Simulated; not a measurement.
Calculated with an electronic-structure code (gas phase, PBE0-D4/def2-TZVP geometries, no zero-point term in ΔE). CCSD(T)/CBS adds triple-zeta CCSD(T) − MP2 to the extrapolated MP2 energy (def2 sets, frozen cores). DFT in def2-TZVPP. B3LYP here is the variant with VWN-RPA as its local correlation; programs differ in this. For Ge, Se outer-core shells are correlated without core-valence functions, which leaves a few kJ/mol of doubt a bond. Scalar relativity is left out up to krypton. Each species was taken in one conformer, which may not be the lowest.

Consider the substitution at a C–Ge bond: `[CH3][GeH2][CH2]Cl` + `FC(F)(F)[SeH]` → `C[Se]C(F)(F)F` + `Cl[CH2][GeH3]`.

(1) Is it downhill or uphill in electronic energy at CCSD(T)/CBS, and by how much? (An estimate is asked.)

(2) What do these levels give: PBE0, B3LYP, CCSD/def2-TZVPP, MP2/def2-QZVPP, SCS-MP2/def2-QZVPP, CCSD/CBS(def2)? (Estimate.)

Largest T1 diagnostic among the species: 0.011.

Results:

(1) Computed: Uphill: ΔE = +26.6 kJ/mol.

(2) The calculation gave: PBE0 25.7, B3LYP 24.2, CCSD/def2-TZVPP 28.4, MP2/def2-QZVPP 27.6, SCS-MP2/def2-QZVPP 25.4, CCSD/CBS(def2) 27.1 kJ/mol.

In def2-TZVPP, CCSD(T) changes the Hartree–Fock value by +3.7 kJ/mol (the triples alone add −0.5 kJ/mol) and MP2 changes it by +4.5 kJ/mol.

Wall-clock times of runs on species here (6 to 11 atoms): PBE0-D4/def2-TZVPP single point (4 runs), 3.2 to 6.5 s each; CCSD(T)/def2-TZVPP single point (4 runs), 71 s to 5.6 min each. They ran on 2 to 4 threads of Arm Neoverse V1 or Arm Neoverse V2. The hosts were shared, and the program was a development build.
